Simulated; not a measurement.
Input (RI-MP2/cc-pV(T+d)Z):
A basis named .json is the Basis Set Exchange file of that set.

Input:
```yaml
crystal:
  periodic: [false, false, false]
  atoms:
    - {symbol: C, position_ang: [-0.70739095, 1.40696469, -0.75268804]}
    - {symbol: Si, position_ang: [1.05556192, 1.43158572, -0.49864700]}
    - {symbol: C, position_ang: [1.76747712, -0.32945434, -0.28639303]}
    - {symbol: Si, position_ang: [0.71023101, -1.37926594, 0.83735708]}
    - {symbol: C, position_ang: [-1.03533119, -1.48594922, 0.18595908]}
    - {symbol: Si, position_ang: [-1.83150066, 0.24032585, -0.01209568]}
    - {symbol: H, position_ang: [-1.15015388, 2.30109546, -1.19075523]}
    - {symbol: H, position_ang: [1.81776143, 2.08496070, -1.62650309]}
    - {symbol: H, position_ang: [1.65525996, 2.15203299, 0.69882349]}
    - {symbol: H, position_ang: [1.79696846, -0.80931939, -1.27019447]}
    - {symbol: H, position_ang: [2.79380735, -0.27697961, 0.09038840]}
    - {symbol: H, position_ang: [1.30415977, -2.75111507, 1.00276753]}
    - {symbol: H, position_ang: [0.70627258, -0.80652486, 2.21615351]}
    - {symbol: H, position_ang: [-1.65164609, -2.11126279, 0.83957246]}
    - {symbol: H, position_ang: [-1.00131418, -1.96394689, -0.79860506]}
    - {symbol: H, position_ang: [-2.39170326, 0.48217487, 1.38085073]}
    - {symbol: H, position_ang: [-3.10803381, 0.05247888, -0.79636791]}
basis:
  gaussian:
    orbitals: cc-pV_T+d_Z.json
    fitting: {mean_field: def2-universal-jkfit, correlation: cc-pVTZ-RIFIT.json}
total_charge: -1
magnetization: {spin_polarized: false}
correlation: {method: mp2, electrons: outside_noble_gas}
```

Output:

```
Functional definition: HF
integrals: 0.70 GiB planned
807 factors; integrals over basis functions are off by at most 1.1e0 eV
mean field: 1.78 GiB planned
mean field evaluation 1: about -26851.0079 eV, gradient 3.6e1 eV
mean field evaluation 2: about -26854.5425 eV, gradient 1.5e1 eV
mean field evaluation 4: about -26855.2579 eV, gradient 9.1e-1 eV
mean field evaluation 8: about -26855.2615 eV, gradient 2.1e-6 eV
mean field -26855.26149752 eV, -986.9126568836 hartree, gradient 2.1e-6 eV, S^2 0.000000; 0 other end points of the search recorded, 0 dependent functions left out
18 core orbitals not correlated
939 factors; their error is unknown
reference -26855.26149752 eV, -986.9126568836 hartree; 18, 18 occupied and 325, 325 virtual orbitals, 939 factors
second order -24.77797368 eV of doubles, -0.00000000 eV of singles
Total energy: -26880.03947119 eV, -987.8232306211 hartree
```

It need not be the lowest isomer of its formula. Whether it binds its extra electron was not tested at this geometry.
